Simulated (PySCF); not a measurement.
ORD: SMILES FC(C(=C=C=C=CF)F)(F)F, C$_{6}$HF$_{5}$

Geometry (Å), atoms numbered from 1 in this order:
```xyz
12

F     4.2693    0.5389   -0.9581
C     3.4983    0.4919    0.1293
C     2.2391    0.1433    0.0933
C     1.0168   -0.1943    0.0684
C    -0.2069   -0.5270    0.0642
C    -1.4772   -0.8393    0.0460
F    -1.9309   -2.0962    0.2024
C    -2.5882    0.1742   -0.1331
F    -3.4092   -0.1456   -1.1387
F    -3.3469    0.2915    0.9656
F    -2.0908    1.3882   -0.3962
H     4.0278    0.7736    1.0310
```

Theory: TDDFT CAM-B3LYP/def2-SVPD circular dichroism and optical rotation, one conformer, gas phase in PySCF. Geometry: GFN2-xTB.

No stereocentre is labelled: unless the shape is locked (an allene, a helicene, a hindered biaryl), the mirror image is equally populated and a measured rotation or CD is zero.

Task: Give the optical rotatory dispersion at 633, 589.3, 546, 436, 405 nm.

Result: [α] in deg dm⁻¹ (g/mL)⁻¹:
```csv
λ (nm),origin-invariant length gauge,modified velocity gauge,length gauge (centre of mass),isotropic polarisability (au)
633,-28.4,-17.9,-26.0,102.8
589.3,-33.9,-20.9,-31.0,103.8
546,-41.2,-24.6,-37.8,105.1
436,-78.7,-38.7,-73.0,110.9
405,-102.1,-43.0,-95.2,113.8
```

The shortest wavelength is close to the first absorption, where this undamped response comes out too large.

Task: And for the mirror image at 589.3 nm?

Result: +33.9 deg dm⁻¹ (g/mL)⁻¹ (origin-invariant length gauge): the same size and the opposite sign.

Task: What is the molar rotation [Φ] = [α]·M/100 of the geometry above at 589.3 nm?

Result: With M = 168.07 g/mol, -57.0 deg cm² dmol⁻¹ (origin-invariant length gauge).

The first excitation lies at 3.60 eV (345 nm) with R = 0.0 × 10⁻⁴⁰ esu² cm² (velocity form).

Run time: the PySCF run behind this (12 atoms in its input) took 2.4 min (wall time) on one thread of Arm Neoverse V1, with a peak memory of 1.1 GiB. The host was shared with other jobs, which can slow a run.
